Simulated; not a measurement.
Reactions of `O[Si](F)(F)[SiH3]`.

Calculated with an electronic-structure code (gas phase, PBE0-D4/def2-TZVP geometries, no zero-point term in ΔE). CCSD(T)/CBS is the MP2 limit (def2-TZVPP, def2-QZVPP) plus CCSD(T) − MP2 in def2-TZVPP, frozen cores. This one scheme is used for every species. For Ga outer-core shells are correlated without core-valence functions, which leaves a few kJ/mol of doubt a bond. Scalar relativity is left out up to krypton. Each species was taken in one conformer, which may not be the lowest.

Task: Order these by ΔE at CCSD(T)/CBS, lowest first. (Best estimate.)
A. `O[Si](F)(F)[SiH3]` + `[CH2]1[NH][AlH]1` → `[SiH3][N]1[CH2][AlH]1` + `O[SiH](F)F`
B. `O[Si](F)(F)[SiH3]` + `[OH][Al]([OH])[Cl]` → `[OH][Al]([Cl])[O][SiH3]` + `O[SiH](F)F`
C. `O[Si](F)(F)[SiH3]` + `N=[CH][AlH2]` → `N=[C]([AlH2])[SiH3]` + `O[SiH](F)F`
D. `O[Si](F)(F)[SiH3]` + `OBN[SiH3]` → `OBN([SiH3])[SiH3]` + `O[SiH](F)F`
E. `O[Si](F)(F)[SiH3]` + HCl → `O[Si](F)([SiH3])Cl` + H–F
F. `O[Si](F)(F)[SiH3]` + CH₃OH → `CO[Si](O)(F)F` + SiH₄
G. `O[Si](F)(F)[SiH3]` + `C[O][Ga]([OH])[SH]` → `C[O][Ga]([SH])[O][SiH3]` + `O[SiH](F)F`
H. `O[Si](F)(F)[SiH3]` + BH₃ → `B[Si](O)(F)F` + SiH₄

Result: F (-126.9 kJ/mol), B (-118.5 kJ/mol), G (-110.4 kJ/mol), A (-81.8 kJ/mol), D (-60.1 kJ/mol), C (-1.4 kJ/mol), H (+11.3 kJ/mol), E (+46.8 kJ/mol).

Largest T1 diagnostic: 0.015, for `[CH2]1[NH][AlH]1`.

Wall-clock times of runs on species here: PBE0-D4/def2-TZVP vibrational analysis (17 runs), 1.2 s to 3.4 min each. They ran on 2 to 4 threads of various AMD EPYC, Arm Neoverse and Intel Xeon processors (where recorded), plus one NVIDIA H100 GPU for one of the runs. Some shared hosts and GPUs; development build.
